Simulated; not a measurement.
B III, 3 electrons, occupied as 1s1.75 2s1.25 (fractional occupations, a model configuration).

Method: scalar-relativistic Kohn-Sham, r2SCAN, spin-polarised, spherical densities, finite nucleus; open shells are filled with parallel spins first; meta-GGA in the generalised Kohn-Sham scheme; Fermi nuclear charge, rms radius 2.406 fm; computed with a radial shooting solver on a logarithmic mesh with Libxc functionals.

Energy parts (eV):
part                     energy
total                  -590.494
kinetic                 589.393
electron-nucleus      -1281.697
Hartree                 181.449
exchange-correlation    -79.639

Orbitals (lengths in bohr, moments of r in powers of bohr; r(90%) holds 90 % of the orbital's charge):
orbital  occ.  eigenvalue (eV)  r(90%)
1s up       1        -227.3096   0.572
1s down  0.75        -221.9718   0.579
2s up       1         -34.4812    2.42
2s down  0.25         -30.9979    2.53

The highest occupied level is 2s down at -30.998 eV. The density falls to 0.001 e/bohr^3 at r = 2.90 bohr.

Cost: the run behind this took 0.11 s of wall time on one thread (processor not recorded).
